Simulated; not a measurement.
The numbers below are computed, except where a source is named.
Species: the rhenium ion Re+. Configuration: [Xe] 4f14 5d5 6s1 (the NIST ground configuration). Level of theory: Dirac Kohn-Sham, PBE, spin-unpolarised, spherical densities, finite nucleus; open shells are shared between the two j in proportion to 2j + 1; Fermi nuclear charge, rms radius 5.3698 fm (a radial shooting solver on a logarithmic mesh with Libxc functionals).

Unscreened Slater integrals over Kohn-Sham orbitals (eV). Large and small components are both included.

F0(5d5/2,5d5/2): 13.156
F2(5d5/2,5d5/2): 6.6694
F4(5d5/2,5d5/2): 4.3483
F0(5d5/2,6s1/2): 9.8896
G2(5d5/2,6s1/2): 2.8869
F0(5d5/2,5d3/2): 13.399
F2(5d5/2,5d3/2): 6.7950
G2(5d5/2,5d3/2): 6.7878
G4(5d5/2,5d3/2): 4.4295
F0(5d5/2,4f7/2): 17.321
F2(5d5/2,4f7/2): 3.7573
F4(5d5/2,4f7/2): 1.7237
G1(5d5/2,4f7/2): 1.3553
G3(5d5/2,4f7/2): 1.1967
G5(5d5/2,4f7/2): 0.93640
F0(6s1/2,6s1/2): 8.5560
F0(6s1/2,5d3/2): 9.9764
G2(6s1/2,5d3/2): 2.7048
F0(6s1/2,4f7/2): 11.238
G3(6s1/2,4f7/2): 0.32184
F0(5d3/2,5d3/2): 13.656
F2(5d3/2,5d3/2): 6.9397
F0(5d3/2,4f7/2): 17.906
F2(5d3/2,4f7/2): 4.0344
G3(5d3/2,4f7/2): 1.3191
G5(5d3/2,4f7/2): 1.0290
F0(4f7/2,4f7/2): 42.855
F2(4f7/2,4f7/2): 20.821
F4(4f7/2,4f7/2): 13.158
F6(4f7/2,4f7/2): 9.4939

The run behind this took 0.19 s (wall time) on one thread (processor not recorded).
